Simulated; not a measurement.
Q: Species: Po2+. Configuration: [Xe] 4f14 5d8 6s2 6p2 5f2 (not the ground configuration). Method: scalar-relativistic Kohn-Sham, RPBE, spin-unpolarised, spherical densities, finite nucleus; Fermi nuclear charge, rms radius 5.5628 fm; computed with a radial shooting solver on a logarithmic mesh with Libxc functionals. Some entries of the table are withheld. Estimate them.

| orbital | occ. | eigenvalue (Ry) | <1/r> (bohr^-1) | <r> (bohr) |
|---|---|---|---|---|
| 1s | 2 | -6853.734 | 105.2 | 0.01554 |
| 2s | 2 | -1239.307 | 24.73 | 0.06539 |
| 2p | 6 | -1057.913 | 21.54 | 0.05968 |
| 3s | 2 | -302.7777 | 9.162 | 0.1687 |
| 3p | 6 | -251.1060 | 8.241 | 0.1711 |
| 3d | 10 | -199.9220 | 7.719 | 0.1551 |
| 4s | 2 | -72.41013 | (1) | 0.3701 |
| 4p | 6 | -55.47309 | 3.546 | 0.3953 |
| 4d | 10 | -36.33123 | 3.194 | 0.4141 |
| 4f | 14 | -15.31453 | 2.817 | 0.4282 |
| 5s | 2 | -15.10046 | 1.702 | 0.8049 |
| 5p | 6 | -10.22129 | 1.471 | 0.9103 |
| 5d | 8 | -4.70919 | 1.162 | 1.127 |
| 6s | 2 | -3.01086 | 0.6951 | 1.864 |
| 6p | 2 | -1.92952 | 0.5591 | (2) |
| 7s | 0 | -0.91738 | 0.2993 | 4.247 |
| 6d | 0 | -0.87703 | 0.3659 | 3.445 |
| 7p | 0 | -0.66532 | 0.2387 | 5.291 |
| 5f | 2 | -0.59689 | 0.4501 | 3.001 |

A: 
(1) 4s <1/r> (bohr^-1): 3.958
(2) 6p <r> (bohr): 2.280

The calculation behind this took 0.2 s (wall time) on one thread (processor not recorded).
